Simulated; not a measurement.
Basis sets compared for NbCpO(NMe2)2 (C9H17N2NbO). Charge 0, multiplicity 1. Geometry r2SCAN-D4/def2-SVP. The program on 4 threads of Arm Neoverse V2 on a shared host; times are rough, and most runs start from earlier orbitals.

```xyz
30

Nb   -0.2412   -0.4533    0.5219
C     2.1269   -0.7399   -0.5095
C     1.4117   -1.9493   -0.7168
C     1.1455   -2.5292    0.5546
C     1.6822   -1.6685    1.5489
C     2.2794   -0.5576    0.8907
H     2.4830   -0.0628   -1.2877
H     1.1179   -2.3641   -1.6820
H     0.5986   -3.4549    0.7382
H     1.6183   -1.8197    2.6272
H     2.7703    0.2854    1.3789
O    -1.3468   -1.0914    1.6726
N    -1.3026   -0.4556   -1.1797
C    -2.6331   -1.0130   -1.3171
C    -0.7908    0.0456   -2.4336
H    -3.3444   -0.2532   -1.7029
H    -3.0052   -1.3712   -0.3478
H    -2.6466   -1.8624   -2.0332
H     0.2165    0.4795   -2.3170
H    -0.7229   -0.7534   -3.2043
H    -1.4447    0.8420   -2.8464
N    -0.0975    1.4751    1.0533
C     0.6938    2.4378    0.3239
C    -0.7038    2.0501    2.2369
H     0.0773    3.3006   -0.0041
H     1.1401    1.9940   -0.5818
H     1.5250    2.8456    0.9400
H    -1.3147    1.3028    2.7613
H     0.0641    2.4327    2.9430
H    -1.3562    2.9083    1.9723
```

In the def2 sets Nb takes a core potential; there is no spin–orbit coupling.

Binding counts from free atoms (Nb sextet, C triplet, H doublet, O triplet, N quartet) in the same basis, without a counterpoise term.

```
           level  functions  energy (Eh)  HOMO (eV)  LUMO (eV)  binding per atom (eV)  wall time
 PBE-D4/def2-SVP        284    -594.0041      -4.48      -1.33                   4.62      7.5 s
PBE0-D4/def2-SVP        284    -594.0083      -5.61      -0.54                   4.51       14 s
```

(1) Estimate the rows for PBE-D4/def2-TZVP (with forces), PBE0-D4/def2-TZVP.

Results:

(1) 
| level | functions | energy (Eh) | HOMO (eV) | LUMO (eV) | binding per atom (eV) | wall time |
| --- | --- | --- | --- | --- | --- | --- |
| PBE-D4/def2-TZVP (with forces) | 514 | -594.6049 | -4.55 | -1.44 | 4.57 | 18 s |
| PBE0-D4/def2-TZVP | 514 | -594.6018 | -5.64 | -0.62 | 4.45 | 34 s |
